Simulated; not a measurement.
Values are calculated unless marked as measured or tabulated.
The bohrium ion Bh4+, 103 electrons, occupied as [Xe] 4f14 5d10 5f14 6s1 6p6 6d3 7p1 (not the ground configuration).

Level of theory: scalar-relativistic Kohn-Sham, AM05, spin-unpolarised, spherical densities, point nucleus (a radial shooting solver on a logarithmic mesh with Libxc functionals).

Energy parts (eV):
| part | energy |
|---|---|
| total | -1130444.38 |
| kinetic | 1458564.86 |
| electron-nucleus | -2975510.36 |
| Hartree | 402999.78 |
| exchange-correlation | -16498.66 |

Orbitals (lengths in bohr, moments of r in powers of bohr; r(max) is where P^2 peaks; r(90%) holds 90 % of the orbital's charge):
[
 {"orbital": "1s", "occ.": "2", "eigenvalue (eV)": "-170731.3", "<r>": "0.01063", "<r^4>": "8.178e-08", "r(90%)": "0.0201", "r(max)": "0.005889"},
 {"orbital": "2s", "occ.": "2", "eigenvalue (eV)": "-34036.07", "<r>": "0.04465", "<r^4>": "0.00001029", "r(90%)": "0.0705", "r(max)": "0.03731"},
 {"orbital": "2p", "occ.": "6", "eigenvalue (eV)": "-26251.40", "<r>": "0.04413", "<r^4>": "0.00001162", "r(90%)": "0.0725", "r(max)": "0.03391"},
 {"orbital": "3s", "occ.": "2", "eigenvalue (eV)": "-9031.930", "<r>": "0.1162", "<r^4>": "0.0003649", "r(90%)": "0.171", "r(max)": "0.1073"},
 {"orbital": "3p", "occ.": "6", "eigenvalue (eV)": "-6943.789", "<r>": "0.1247", "<r^4>": "0.0005126", "r(90%)": "0.187", "r(max)": "0.1148"},
 {"orbital": "3d", "occ.": "10", "eigenvalue (eV)": "-5578.874", "<r>": "0.1146", "<r^4>": "0.0004078", "r(90%)": "0.177", "r(max)": "0.09468"},
 {"orbital": "4s", "occ.": "2", "eigenvalue (eV)": "-2543.080", "<r>": "0.2483", "<r^4>": "0.006907", "r(90%)": "0.355", "r(max)": "0.2379"},
 {"orbital": "4p", "occ.": "6", "eigenvalue (eV)": "-1867.491", "<r>": "0.2759", "<r^4>": "0.01079", "r(90%)": "0.397", "r(max)": "0.2634"},
 {"orbital": "4d", "occ.": "10", "eigenvalue (eV)": "-1347.717", "<r>": "0.2848", "<r^4>": "0.01314", "r(90%)": "0.419", "r(max)": "0.2659"},
 {"orbital": "4f", "occ.": "14", "eigenvalue (eV)": "-846.2476", "<r>": "0.2721", "<r^4>": "0.01241", "r(90%)": "0.415", "r(max)": "0.2250"},
 {"orbital": "5s", "occ.": "2", "eigenvalue (eV)": "-663.3884", "<r>": "0.4949", "<r^4>": "0.1042", "r(90%)": "0.696", "r(max)": "0.4774"},
 {"orbital": "5p", "occ.": "6", "eigenvalue (eV)": "-441.7297", "<r>": "0.5694", "<r^4>": "0.1870", "r(90%)": "0.807", "r(max)": "0.5430"},
 {"orbital": "5d", "occ.": "10", "eigenvalue (eV)": "-256.8704", "<r>": "0.6483", "<r^4>": "0.3354", "r(90%)": "0.937", "r(max)": "0.6002"},
 {"orbital": "5f", "occ.": "14", "eigenvalue (eV)": "-87.0726", "<r>": "0.8178", "<r^4>": "1.069", "r(90%)": "1.25", "r(max)": "0.6848"},
 {"orbital": "6s", "occ.": "1", "eigenvalue (eV)": "-148.5566", "<r>": "1.037", "<r^4>": "2.015", "r(90%)": "1.46", "r(max)": "0.9679"},
 {"orbital": "6p", "occ.": "6", "eigenvalue (eV)": "-91.9000", "<r>": "1.286", "<r^4>": "4.890", "r(90%)": "1.83", "r(max)": "1.173"},
 {"orbital": "6d", "occ.": "3", "eigenvalue (eV)": "-47.1081", "<r>": "1.742", "<r^4>": "17.72", "r(90%)": "2.54", "r(max)": "1.519"},
 {"orbital": "7p", "occ.": "1", "eigenvalue (eV)": "-31.3230", "<r>": "2.886", "<r^4>": "117.6", "r(90%)": "4.05", "r(max)": "2.701"}
]

The highest occupied level is 7p at -31.323 eV. Summed over all electrons, <r^2> = 53.33 bohr^2, which gives a Langevin (diamagnetic) susceptibility term of -42.2 x 10^-6 cm^3/mol. The density falls to 0.001 e/bohr^3 at r = 3.99 bohr.

Timing: the calculation behind this took 0.23 s of wall time on one thread (processor not recorded).
